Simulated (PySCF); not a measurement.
Constitutional and geometric isomers with formula CH8Si3. All species are isolated molecules in the gas phase. One relaxed conformer stands for each flexible species; it need not be the lowest. Strings in code marks are SMILES.

The numbers are results of PySCF with ωB97X-D3(BJ)/def2-TZVP // PBE0-D3(BJ)/def2-TZVP, not measurements. All candidates: neutral, multiplicity 1. Delta-SCF ions had no search for a lower state. 

- HOMO = -8.88 eV
- HOMO–LUMO gap = 9.94 eV
- vertical ionisation energy (Delta-SCF) = 8.64 eV

Question: Identify which member has these values.
(A) `C[SiH2][SiH]=[SiH2]` (C–Si–Si–Si torsion 105°)
(B) `C[SiH]1[SiH2][SiH2]1`
(C) `C/[SiH]=[SiH]/[SiH3]`
(D) `C/[SiH]=[SiH]\[SiH3]`

Answer: B, `C[SiH]1[SiH2][SiH2]1`. The others give `C/[SiH]=[SiH]/[SiH3]`: -7.75 eV, 7.96 eV, 7.49 eV; `C/[SiH]=[SiH]\[SiH3]`: -7.75 eV, 7.94 eV, 7.49 eV; `C[SiH2][SiH]=[SiH2]` (C–Si–Si–Si torsion 105°): -7.91 eV, 7.88 eV, 7.68 eV
